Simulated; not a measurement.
An input meant for the cluster Ga₂PF₃ (charge 0, singlet; atoms displaced at random, 0.08 Å in each coordinate).

```yaml
crystal:
  periodic: [false, false, false]
  atoms:
    - {symbol: Ga, position_ang: [-0.038783, -1.429191, -0.045255]}
    - {symbol: Ga, position_ang: [-0.191206, 1.323908, 0.354418]}
    - {symbol: P, position_ang: [-1.607474, -0.278596, 1.132262]}
    - {symbol: F, position_ang: [0.591465, -2.849063, -0.835074]}
    - {symbol: h, position_ang: [0.380341, 3.034438, 0.308013]}
    - {symbol: F, position_ang: [0.920225, 0.208650, -0.913299]}
basis:
  gaussian: {orbitals: ANO-RCC-VTZP, fitting: {mean_field: def2-universal-jkfit}}
hamiltonian: {xc: {name: PBE}, dispersion: d3bjatm}
scf: {omitted_lower_state_checks: [starts]}
output: {forces: true}
```

```sh
$ dft run in.yaml --threads 4 --pin off --events-out ev --progress --plain --max-ram 4787MiB
```

It prints (some lines left out):

```
Error: YAML parse error: error: line 8 column 16: `h` is not an element symbol (H … Og, case-exact)
 6 |     - {symbol: P, position_ang: [-1.607474, -0.278596, 1.132262]}
 7 |     - {symbol: F, position_ang: [0.591465, -2.849063, -0.835074]}
 8 |     - {symbol: h, position_ang: [0.380341, 3.034438, 0.308013]}
 9 |     - {symbol: F, position_ang: [0.920225, 0.208650, -0.913299]}
10 | basis:
```

Q: What is wrong with this run?

A: An element symbol is wrong. The program refused the input.

Run time: the calculation behind this (6 atoms in its input) lasted 0.05 s of wall time on 4 threads of Arm Neoverse V1. The host was shared, and the program was a development build.
